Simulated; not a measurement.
C$_{3}$H$_{8}$SSi, SMILES `CS[SiH]1CC1`. The species carries charge 0 and has multiplicity 1.

```xyz
13

C    -1.0916   -0.2079   -2.2933
S    -1.2632   -1.1088   -0.7225
Si    0.5290   -0.5471    0.2363
C     0.4753   -0.2704    2.0557
C     0.6176    1.0182    1.2108
H    -1.0576    0.8675   -2.1232
H    -0.2029   -0.5291   -2.8361
H    -1.9723   -0.4492   -2.8883
H     1.7723   -1.0557   -0.3853
H     1.3321   -0.5496    2.6602
H    -0.4669   -0.3954    2.5787
H    -0.2372    1.6863    1.2171
H     1.5656    1.5414    1.2899
```

Q: What are the harmonic wavenumbers in cm⁻¹ at PBE0-D4/def2-TZVP (finite differences of forces, unscaled)? (An estimate is asked.)

A: the program gave: 50, 120, 129, 188, 235, 493, 511, 677, 697, 703, 724, 729, 751, 906, 952, 970, 984, 1012, 1017, 1195, 1347, 1413, 1428, 1467, 1474, 2243, 3064, 3132, 3138, 3156, 3161, 3208, 3224.

Q: Is this a minimum?

A: Yes, all 33 modes are real.

Q: Give the ideal-gas thermochemistry at 298.15 K and 1 bar (rigid rotor, harmonic oscillator; point group C1, symmetry number 1).

A: Zero-point energy 266.2 kJ/mol; H(298) − E = 288.4 kJ/mol; entropy 358.8 J/(mol·K), of which translation 166.8, rotation 113.4, vibration 78.6; G(298) − E = 181.4 kJ/mol. Modes under 100 cm⁻¹ are hindered rotations or soft bends, so the harmonic entropy is rough.

Q: And at 400, 500, 600, 800 and 1000 K?

A: 
| T (K) | H − E (kJ/mol) | S (J/mol/K) | G − E (kJ/mol) |
| --- | --- | --- | --- |
| 400 | 301.7 | 397.1 | 142.9 |
| 500 | 317.4 | 431.9 | 101.4 |
| 600 | 335.0 | 464.0 | 56.6 |
| 800 | 374.9 | 521.1 | -42.1 |
| 1000 | 419.3 | 570.7 | -151.4 |

Q: Rotational constants (cm⁻¹)?

A: 0.2385, 0.06018, 0.05558.

Wall times of runs on this molecule (13 atoms): PBE0-D4/def2-TZVP relaxation, 33 s; PBE0-D4/def2-TZVP vibrational analysis, 3.4 min. They ran on 4 threads of Arm Neoverse V2. The hosts were shared, so the times are rough. The program was a development build.
